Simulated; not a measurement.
Consider the cleavage of the Si–Si bond: `N[SiH2][Si](N)(Cl)Cl` + `[NH2][InH2]` → `N[SiH2][NH][InH2]` + `N[SiH](Cl)Cl`.

Isolated molecules relaxed with PBE0-D4/def2-TZVP; ΔE leaves out vibrations. CCSD(T)/CBS adds triple-zeta CCSD(T) − MP2 to the extrapolated MP2 energy (def2 sets, frozen cores). Functionals use def2-TZVPP. B3LYP here is the variant with VWN-RPA as its local correlation; programs differ in this. Elements past krypton have def2 core potentials. For In outer-core shells are correlated without core-valence functions, which leaves a few kJ/mol of doubt a bond. Each species was taken in one conformer, which may not be the lowest. Close contacts that the SMILES don't draw, and that count in the energies: In···N 2.39 Å in `N[SiH2][NH][InH2]`.

```json
{"level": "r2SCAN-D4", "ΔE (kJ/mol)": "-94.5", "difference from CCSD(T)/CBS": "11.8"}
{"level": "B3LYP-D4", "ΔE (kJ/mol)": "-84.9", "difference from CCSD(T)/CBS": "21.4"}
{"level": "ωB97X-V", "ΔE (kJ/mol)": "-94.5", "difference from CCSD(T)/CBS": "11.8"}
{"level": "ωB97M-V", "ΔE (kJ/mol)": "-101.3", "difference from CCSD(T)/CBS": "5.0"}
{"level": "PBE0", "ΔE (kJ/mol)": "-85.4", "difference from CCSD(T)/CBS": "20.9"}
{"level": "CCSD/def2-TZVPP", "ΔE (kJ/mol)": "-104.9", "difference from CCSD(T)/CBS": "1.4"}
{"level": "CCSD(T)/def2-TZVPP", "ΔE (kJ/mol)": "-104.4", "difference from CCSD(T)/CBS": "1.9"}
{"level": "HF/def2-QZVPP", "ΔE (kJ/mol)": "-109.4", "difference from CCSD(T)/CBS": "-3.1"}
{"level": "SCS-MP2/def2-QZVPP", "ΔE (kJ/mol)": "-111.7", "difference from CCSD(T)/CBS": "-5.4"}
{"level": "MP2/CBS(def2)", "ΔE (kJ/mol)": "-113.0", "difference from CCSD(T)/CBS": "-6.7"}
{"level": "CCSD(T)/CBS", "ΔE (kJ/mol)": "-106.3", "difference from CCSD(T)/CBS": "0"}
```

Largest T1 diagnostic among the species: 0.016.

From PBE to PBE0 (25 % exact exchange), in def2-TZVPP and without D4, ΔE moves by −12.1 kJ/mol.

CCSD(T)/CBS has its own doubt, a few kJ/mol and more with outer-core shells, so smaller differences from it don't rank the levels.

Wall times of runs on species here (6 to 12 atoms): PBE0-D4/def2-TZVPP single point (4 runs), 1.2 to 6.5 s each on 2 threads, plus one NVIDIA H100 GPU for one of the runs; B97M-V/def2-TZVPP single point (3 runs), 3.3 to 18 s each on 2 threads; wB97M-V/def2-TZVPP single point (4 runs), 4.4 to 23 s each on 2 threads, plus one NVIDIA H100 GPU for one of the runs; PBE0-D4/def2-TZVP vibrational analysis (3 runs), 35 s to 4.5 min each on 2 threads. They ran on AMD EPYC 7R13 or Arm Neoverse V2 (where recorded). Some hosts and some GPUs were shared, so the times are rough. The program was a development build.
